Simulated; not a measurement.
Reaction (substitution at a C–Se bond): `C[Se]C(O)F` + `CB[TeH]` → `CB[Te]C` + `OC(F)[SeH]`

Calculated with an electronic-structure code (gas phase, PBE0-D4/def2-TZVP geometries, no zero-point term in ΔE). CBS: MP2 limit from def2 TZ/QZ plus the TZ coupled-cluster correction, frozen cores. Functionals use def2-TZVPP. B3LYP here is the variant with VWN-RPA as its local correlation; programs differ in this. def2 core potentials past Kr. For Se, Te outer-core shells are correlated without core-valence functions, which leaves a few kJ/mol of doubt a bond. Scalar relativity is left out up to krypton. One conformer a species, not always the lowest.

```csv
level,ΔE (eV)
PBE-D4,-0.18
PBE,-0.17
B3LYP,-0.15
CCSD/def2-TZVPP,-0.12
HF/def2-QZVPP,-0.07
SCS-MP2/def2-QZVPP,-0.16
HF/CBS(def2),-0.07
CCSD/CBS(def2),-0.16
```

(1) What does CCSD(T)/CBS give? (Estimate.)

Largest T1 diagnostic among the species: 0.013.

Results:

(1) The calculation gave: -0.18 eV. The listed levels differ from it by 0.00, 0.01, 0.03, 0.06, 0.11, 0.02, 0.11, 0.02 eV.

In def2-TZVPP, CCSD(T) changes the Hartree–Fock value by −0.07 eV (the triples alone add −0.02 eV) and MP2 changes it by −0.09 eV.

CCSD(T)/CBS has its own doubt, a few kJ/mol and more with outer-core shells, so smaller differences from it don't rank the levels.

Wall-clock times of runs on species here (7 to 11 atoms): PBE-D4/def2-TZVPP single point (4 runs), 2.2 to 9 s each; CCSD(T)/def2-TZVPP single point (4 runs), 32 s to 5.4 min each. They ran on 2 to 4 threads of various AMD EPYC, Arm Neoverse and Intel Xeon processors. The hosts were shared with other jobs. The program was a development build.
